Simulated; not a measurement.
Values are calculated unless marked as measured or tabulated.
K3+, 16 electrons, occupied as [Ne] 3s2 3p4.

Level of theory: Dirac Kohn-Sham, SOGGA, spin-unpolarised, spherical densities, finite nucleus; open shells fill j = l - 1/2 first; Fermi nuclear charge, rms radius 3.4349 fm (a radial shooting solver on a logarithmic mesh with Libxc functionals).

Energy parts (Ry):
| part | energy |
|---|---|
| total | -1196.25457 |
| kinetic | 1204.74272 |
| electron-nucleus | -2803.82790 |
| Hartree | 465.29336 |
| exchange-correlation | -62.46275 |

Orbitals (lengths in bohr, moments of r in powers of bohr):
| orbital | occ. | eigenvalue (Ry) | <r^4> | small-component weight |
|---|---|---|---|---|
| 1s1/2 | 2 | -261.6776 | 0.0002020 | 4.59e-03 |
| 2s1/2 | 2 | -29.03247 | 0.05641 | 7.56e-04 |
| 2p1/2 | 2 | -23.82379 | 0.04755 | 7.35e-04 |
| 2p3/2 | 4 | -23.61081 | 0.04871 | 7.29e-04 |
| 3s1/2 | 2 | -5.30251 | 4.326 | 1.53e-04 |
| 3p1/2 | 2 | -4.02814 | 6.234 | 1.31e-04 |
| 3p3/2 | 2 | -4.00400 | 6.345 | 1.30e-04 |
| 3d3/2 | 0 | -2.15032 | 16.48 | 8.04e-05 |
| 3d5/2 | 0 | -2.14853 | 16.53 | 8.03e-05 |
| 4s1/2 | 0 | -1.65701 | 141.6 | 3.98e-05 |

The highest occupied level is 3p3/2 at -54.477 eV. Summed over all electrons, <r^2> = 12.38 bohr^2, which gives a Langevin (diamagnetic) susceptibility term of -9.81 x 10^-6 cm^3/mol.

The run behind this needed 0.08 s of wall time on one thread (processor not recorded).
